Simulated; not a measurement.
Species: U3+. Configuration: [Xe] 4f14 5d10 5f3 6s1 6p6 7s1 (not the ground configuration).

Calculated with a radial shooting solver on a logarithmic mesh with Libxc functionals: scalar-relativistic Kohn-Sham, r2SCAN, spin-polarised, spherical densities, finite nucleus; open shells are filled with parallel spins first (spin-orbit coupling, left out, can overturn this in heavy ions); meta-GGA in the generalised Kohn-Sham scheme; Fermi nuclear charge, rms radius 5.8571 fm.

Energy parts (Ry):
part                        energy
total                  -55923.2169
kinetic                 65680.3647
electron-nucleus      -141292.2081
Hartree                 20631.0699
exchange-correlation     -942.4434

Orbitals (lengths in bohr, moments of r in powers of bohr; r(90%) holds 90 % of the orbital's charge):
[
 {"orbital": "1s up", "occ.": "1", "eigenvalue (Ry)": "-8531.732", "r(90%)": "0.0253", "<1/r>": "122.6", "<r>": "0.01366"},
 {"orbital": "1s down", "occ.": "1", "eigenvalue (Ry)": "-8531.725", "r(90%)": "0.0253", "<1/r>": "122.6", "<r>": "0.01366"},
 {"orbital": "2s up", "occ.": "1", "eigenvalue (Ry)": "-1599.729", "r(90%)": "0.0896", "<1/r>": "28.91", "<r>": "0.05732"},
 {"orbital": "2s down", "occ.": "1", "eigenvalue (Ry)": "-1599.727", "r(90%)": "0.0896", "<1/r>": "28.91", "<r>": "0.05732"},
 {"orbital": "2p up", "occ.": "3", "eigenvalue (Ry)": "-1330.103", "r(90%)": "0.0874", "<1/r>": "24.15", "<r>": "0.05340"},
 {"orbital": "2p down", "occ.": "3", "eigenvalue (Ry)": "-1330.101", "r(90%)": "0.0874", "<1/r>": "24.15", "<r>": "0.05340"},
 {"orbital": "3s up", "occ.": "1", "eigenvalue (Ry)": "-406.6099", "r(90%)": "0.217", "<1/r>": "10.67", "<r>": "0.1478"},
 {"orbital": "3s down", "occ.": "1", "eigenvalue (Ry)": "-406.5759", "r(90%)": "0.217", "<1/r>": "10.67", "<r>": "0.1478"},
 {"orbital": "3p up", "occ.": "3", "eigenvalue (Ry)": "-331.4765", "r(90%)": "0.228", "<1/r>": "9.328", "<r>": "0.1520"},
 {"orbital": "3p down", "occ.": "3", "eigenvalue (Ry)": "-331.4413", "r(90%)": "0.228", "<1/r>": "9.329", "<r>": "0.1520"},
 {"orbital": "3d up", "occ.": "5", "eigenvalue (Ry)": "-265.9266", "r(90%)": "0.214", "<1/r>": "8.645", "<r>": "0.1384"},
 {"orbital": "3d down", "occ.": "5", "eigenvalue (Ry)": "-265.8991", "r(90%)": "0.214", "<1/r>": "8.645", "<r>": "0.1384"},
 {"orbital": "4s up", "occ.": "1", "eigenvalue (Ry)": "-105.8349", "r(90%)": "0.457", "<1/r>": "4.649", "<r>": "0.3201"},
 {"orbital": "4s down", "occ.": "1", "eigenvalue (Ry)": "-105.8101", "r(90%)": "0.457", "<1/r>": "4.648", "<r>": "0.3202"},
 {"orbital": "4p up", "occ.": "3", "eigenvalue (Ry)": "-81.19652", "r(90%)": "0.497", "<1/r>": "4.098", "<r>": "0.3445"},
 {"orbital": "4p down", "occ.": "3", "eigenvalue (Ry)": "-81.17571", "r(90%)": "0.497", "<1/r>": "4.097", "<r>": "0.3445"},
 {"orbital": "4d up", "occ.": "5", "eigenvalue (Ry)": "-56.20728", "r(90%)": "0.529", "<1/r>": "3.699", "<r>": "0.3578"},
 {"orbital": "4d down", "occ.": "5", "eigenvalue (Ry)": "-56.18315", "r(90%)": "0.529", "<1/r>": "3.699", "<r>": "0.3578"},
 {"orbital": "4f up", "occ.": "7", "eigenvalue (Ry)": "-29.76815", "r(90%)": "0.550", "<1/r>": "3.351", "<r>": "0.3547"},
 {"orbital": "4f down", "occ.": "7", "eigenvalue (Ry)": "-29.73117", "r(90%)": "0.549", "<1/r>": "3.351", "<r>": "0.3546"},
 {"orbital": "5s up", "occ.": "1", "eigenvalue (Ry)": "-25.26410", "r(90%)": "0.945", "<1/r>": "2.082", "<r>": "0.6698"},
 {"orbital": "5s down", "occ.": "1", "eigenvalue (Ry)": "-25.15698", "r(90%)": "0.942", "<1/r>": "2.088", "<r>": "0.6683"},
 {"orbital": "5p up", "occ.": "3", "eigenvalue (Ry)": "-17.68964", "r(90%)": "1.07", "<1/r>": "1.800", "<r>": "0.7531"},
 {"orbital": "5p down", "occ.": "3", "eigenvalue (Ry)": "-17.54332", "r(90%)": "1.07", "<1/r>": "1.808", "<r>": "0.7501"},
 {"orbital": "5d up", "occ.": "5", "eigenvalue (Ry)": "-9.59950", "r(90%)": "1.29", "<1/r>": "1.494", "<r>": "0.8842"},
 {"orbital": "5d down", "occ.": "5", "eigenvalue (Ry)": "-9.39482", "r(90%)": "1.28", "<1/r>": "1.506", "<r>": "0.8784"},
 {"orbital": "5f up", "occ.": "3", "eigenvalue (Ry)": "-2.33175", "r(90%)": "2.12", "<1/r>": "0.9733", "<r>": "1.345"},
 {"orbital": "5f down", "occ.": "0", "eigenvalue (Ry)": "-2.07778", "r(90%)": "2.15", "<1/r>": "0.9713", "<r>": "1.356"},
 {"orbital": "6s up", "occ.": "1", "eigenvalue (Ry)": "-5.71542", "r(90%)": "2.05", "<1/r>": "0.9102", "<r>": "1.450"},
 {"orbital": "6s down", "occ.": "0", "eigenvalue (Ry)": "-5.43285", "r(90%)": "2.09", "<1/r>": "0.8941", "<r>": "1.472"},
 {"orbital": "6p up", "occ.": "3", "eigenvalue (Ry)": "-3.77257", "r(90%)": "2.48", "<1/r>": "0.7452", "<r>": "1.738"},
 {"orbital": "6p down", "occ.": "3", "eigenvalue (Ry)": "-3.57076", "r(90%)": "2.52", "<1/r>": "0.7265", "<r>": "1.767"},
 {"orbital": "7s up", "occ.": "1", "eigenvalue (Ry)": "-1.78333", "r(90%)": "4.45", "<1/r>": "0.3988", "<r>": "3.186"}
]

The highest occupied level is 7s up at -24.263 eV. The configuration is held as typed, so some empty levels lie below it. The density falls to 0.001 e/bohr^3 at r = 4.22 bohr. Summed over all electrons, <r^2> = 59.31 bohr^2, which gives a Langevin (diamagnetic) susceptibility term of -47 x 10^-6 cm^3/mol. Spin moment in Bohr magnetons: 5. The electron density at the nucleus is 6.762e+06 e/bohr^3 (large components only).

Run on one thread of a shared host, so times are rough (Arm Neoverse N1): 0.37 s of CPU time, 0.37 s wall, 11 iterations on 2297 mesh points.
